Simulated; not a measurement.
Values are calculated unless marked as measured or tabulated.
All-electron atom: Pu3+ in [Rn] 5f4 7p1 (not the ground configuration).

Code: a radial shooting solver on a logarithmic mesh with Libxc functionals. Model: scalar-relativistic Kohn-Sham, PBE, spin-polarised, spherical densities, finite nucleus; open shells are filled with parallel spins first (spin-orbit coupling, left out, can overturn this in heavy ions); Fermi nuclear charge, rms radius 5.8948 fm.

Energy parts (Ry):
total: -59094.5478
kinetic: 70032.2534
electron-nucleus: -149851.3892
Hartree: 21703.3139
exchange-correlation: -978.7259

Orbitals (lengths in bohr, moments of r in powers of bohr; r(max) is where P^2 peaks):
orbital  occ.  eigenvalue (Ry)    r(max)
1s up       1        -8982.293  0.007817
1s down     1        -8982.292  0.007817
2s up       1        -1695.660   0.04673
2s down     1        -1695.659   0.04673
2p up       3        -1399.540   0.04016
2p down     3        -1399.538   0.04016
3s up       1        -433.0964    0.1324
3s down     1        -433.0627    0.1324
3p up       3        -351.2763    0.1357
3p down     3        -351.2410    0.1357
3d up       5        -282.3559    0.1110
3d down     5        -282.3284    0.1110
4s up       1        -113.6589    0.2945
4s down     1        -113.6369    0.2945
4p up       3        -86.93413    0.3157
4p down     3        -86.91580    0.3157
4d up       5        -60.76357    0.3185
4d down     5        -60.74336    0.3185
4f up       7        -33.33122    0.2755
4f down     7        -33.29879    0.2756
5s up       1        -27.47916    0.6088
5s down     1        -27.36893    0.6081
5p up       3        -19.12789    0.6772
5p down     3        -18.98239    0.6761
5d up       5        -10.50786    0.7620
5d down     5        -10.32797    0.7600
5f up       4         -2.68286    0.9677
5f down     0         -2.49441    0.9654
6s up       1         -6.09082     1.278
6s down     1         -5.91018     1.281
6p up       3         -3.97517     1.511
6p down     3         -3.83449     1.521
7p up       1         -1.39954     3.549

The highest occupied level is 7p up at -19.042 eV. The configuration is held as typed, so some empty levels lie below it. Summed over all electrons, <r^2> = 62.81 bohr^2, which gives a Langevin (diamagnetic) susceptibility term of -49.7 x 10^-6 cm^3/mol. The density falls to 0.001 e/bohr^3 at r = 4.53 bohr. The spin density at the nucleus is -13.26 e/bohr^3 (1s -0.30, 2s -1.31, 3s -11.38, 4s 11.24, 5s -47.39, 6s 35.87). The electron density at the nucleus is 8.026e+06 e/bohr^3 (large components only). Spin moment in Bohr magnetons: 5.

Run time: the calculation behind this took 0.25 s on one thread (processor not recorded).
